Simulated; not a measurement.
Reactions of `N=[C](O)[AlH2]`.

Isolated molecules relaxed with PBE0-D4/def2-TZVP; ΔE leaves out vibrations. CCSD(T)/CBS adds triple-zeta CCSD(T) − MP2 to the extrapolated MP2 energy (def2 sets, frozen cores). This one scheme is used for every species, atoms too. Functionals use def2-TZVPP. B3LYP here is the variant with VWN-RPA as its local correlation; programs differ in this. No spin–orbit coupling; open shells (•) take unrestricted orbitals. Spin–orbit coupling would lower the free atoms: a little for Al, C, O. One conformer a species, not always the lowest.

| reaction | B3LYP-D4 (kJ/mol) | MP2/CBS(def2) (kJ/mol) | CCSD/CBS(def2) (kJ/mol) | ωB97X-V (kJ/mol) | CCSD(T)/CBS(def2) (kJ/mol) |
| --- | --- | --- | --- | --- | --- |
| `N=[C](O)[AlH2]` → `[NH2][Al]1[CH2][O]1` | -100 | -129 | -115 | -104 | -114 |
| `N=[C](O)[AlH2]` + H–F → `N=[C](F)[AlH2]` + H₂O | 23 | 31 | 25 | 22 | 26 |
| `N=[C](O)[AlH2]` + `NCS` → `[AlH2][NH]CS` + `N=CO` | -115 | -114 | -111 | -110 | -111 |
| `N=[C](O)[AlH2]` → Al• + C• + 4 H• + N• + O• | 2753 | 2808 | 2692 | 2762 | 2748 |
| `N=[C](O)[AlH2]` + `NCSCO` → `NC[S][AlH2]` + `N=C(O)CO` | -117 | -122 | -124 | -121 | -122 |
| `N=[C](O)[AlH2]` + `CC(C)S` → `N=[C](O)[AlH][SH]` + `CCC` | -156 | -155 | -156 | -152 | -155 |
| `N=[C](O)[AlH2]` → `[NH2][AlH][CH]=O` | -91 | -94 | -95 | -87 | -93 |
| `N=[C](O)[AlH2]` + `FC1=C(F)C(F)C1` → `N=[C](O)[AlH][F]` + `FC1=CC(F)C1` | -263 | -286 | -275 | -258 | -274 |
| `N=[C](O)[AlH2]` + `C=C(N)[SiH3]` → `C=C([SiH3])[NH][AlH2]` + `N=CO` | -106 | -108 | -106 | -103 | -105 |
| `N=[C](O)[AlH2]` + H₂S → `[AlH2][SH]` + `N=CO` | -123 | -129 | -126 | -125 | -125 |

Largest T1 diagnostic: 0.018, for Al•.

Wall-clock times of runs on species here (2 to 13 atoms): PBE0-D4/def2-TZVPP single point (22 runs), 0.15 to 4 s each; wB97X-V/def2-TZVPP single point (22 runs), 0.4 to 12 s each; PBE0-D4/def2-TZVP relaxation (22 runs), 0.6 to 71 s each; PBE0-D4/def2-TZVP vibrational analysis (18 runs), 0.8 s to 3.1 min each. They ran on 2 to 4 threads of various AMD EPYC, Arm Neoverse and Intel Xeon processors (where recorded). Some hosts were shared, and the program was a development build.
